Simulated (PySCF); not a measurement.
Ranking problems on computed properties.

All species are isolated and taken at one optimised geometry, non-relativistic unless stated. Electronic properties by PySCF.

Dipoles, sizes and rotational constants follow the conformer. The torsions of the flexible species, by atom-mapped SMILES:
- `[CH3:1][B:2]([CH3:3])[NH:4][C:5]([CH3:6])=[O:7]`: C1–B2–N4–C5 180°, B2–N4–C5–C6 180°
- `[CH3:1][c:2]1[cH:3][cH:4][c:5]([Se:6][c:7]2[cH:8][cH:9][cH:10][cH:11][cH:12]2)[cH:13][cH:14]1`: C4–C5–Se6–C7 -56°, C5–Se6–C7–C8 -33°
- `[CH2:1]=[C:2]([CH3:3])[CH2:4][O:5][BH:6][NH2:7]`: C1–C2–C4–O5 -131°, C2–C4–O5–B6 179°, C4–O5–B6–N7 0°, H–N7–B6–O5 180°, H–N7–B6–O5 -1°
- `[CH2:1]=[CH:2][C@@H:3]([SiH3:4])[CH2:5][S:6](=[O:7])(=[O:8])[Cl:9]`: C1–C2–C3–Si4 111°, C2–C3–C5–S6 179°, C3–C5–S6–O7 -58°

Problem. Rank by HOMO energy, lowest first (B3LYP/def2-SVPD at PBE0-D3(BJ)/def2-SVP geometries).
A. `[SiH3][O][GeH3]`
B. `Cc1ccc([Se]c2ccccc2)cc1`
C. `C=C(C)COBN`
D. `CB(C)NC(C)=O`

Solution. A (-8.18 eV), D (-7.28 eV), C (-7.07 eV), B (-5.69 eV).

Problem. Rank by electronic spatial extent ⟨r²⟩ about the centre of nuclear charge, lowest first (B3LYP/def2-SVPD at PBE0-D3(BJ)/def2-SVP geometries).
A. `CB(C)NC(C)=O`
B. `C=C(C)COBN`
C. `Cc1ccc([Se]c2ccccc2)cc1`
D. `[SiH3][O][GeH3]`

Solution. D (609 bohr²), A (979 bohr²), B (1034 bohr²), C (4172 bohr²).

Problem. Rank by static isotropic polarisability, lowest first (B3LYP/def2-SVPD at PBE0-D3(BJ)/def2-SVP geometries).
A. `C=C(C)COBN`
B. `Cc1ccc([Se]c2ccccc2)cc1`
C. `[SiH3][O][GeH3]`
D. `CB(C)NC(C)=O`

Solution. C (62.5 au), D (76.3 au), A (78.5 au), B (186.1 au).

Problem. Rank by HOMO–LUMO gap, lowest first (B3LYP/def2-SVPD at PBE0-D3(BJ)/def2-SVP geometries).
A. `Cc1ccc([Se]c2ccccc2)cc1`
B. `[SiH3][O][GeH3]`
C. `C=C(C)COBN`
D. `CB(C)NC(=O)C`

Solution. A (4.80 eV), D (6.49 eV), C (7.00 eV), B (7.59 eV).

Problem. By how much do the two ends of that ranking differ?

Solution. By 2.79 eV, between `[SiH3][O][GeH3]` and `Cc1ccc([Se]c2ccccc2)cc1`.

Problem. Rank by dipole moment, lowest first (B3LYP/def2-SVPD at PBE0-D3(BJ)/def2-SVP geometries).
A. `C=C(C)COBN`
B. `Cc1ccc([Se]c2ccccc2)cc1`
C. `B(C)(C)NC(C)=O`
D. `[SiH3][O][GeH3]`

Solution. D (1.20 D), B (1.89 D), A (2.23 D), C (3.39 D).

Problem. Rank by smallest rotational constant, highest first (PBE0-D3(BJ)/def2-SVP).
A. `[SiH3][O][GeH3]`
B. `CB(C)NC(C)=O`
C. `C=C(C)COBN`
D. `C=C[C@@H]([SiH3])CS(=O)(=O)Cl`
E. `Cc1ccc([Se]c2ccccc2)cc1`

Solution. A (1.971 GHz), B (1.249 GHz), C (1.168 GHz), D (0.501 GHz), E (0.260 GHz).

Problem. By how much do the two ends of that ranking differ?

Solution. By 1.711 GHz, between `[SiH3][O][GeH3]` and `Cc1ccc([Se]c2ccccc2)cc1`.

Wall time of the runs with 9 to 26 atoms in the input: TDDFT B3LYP/def2-SVPD (4 runs), 71 s to 4.6 min each; PBE0-D3(BJ)/def2-SVP geometry optimisation (5 runs), 65 s to 3.8 min each. They ran on 1 to 2 threads of various Arm Neoverse and Intel Xeon processors. The times give a sense of scale, and aren't a controlled comparison. The hosts were shared, so the times are rough.
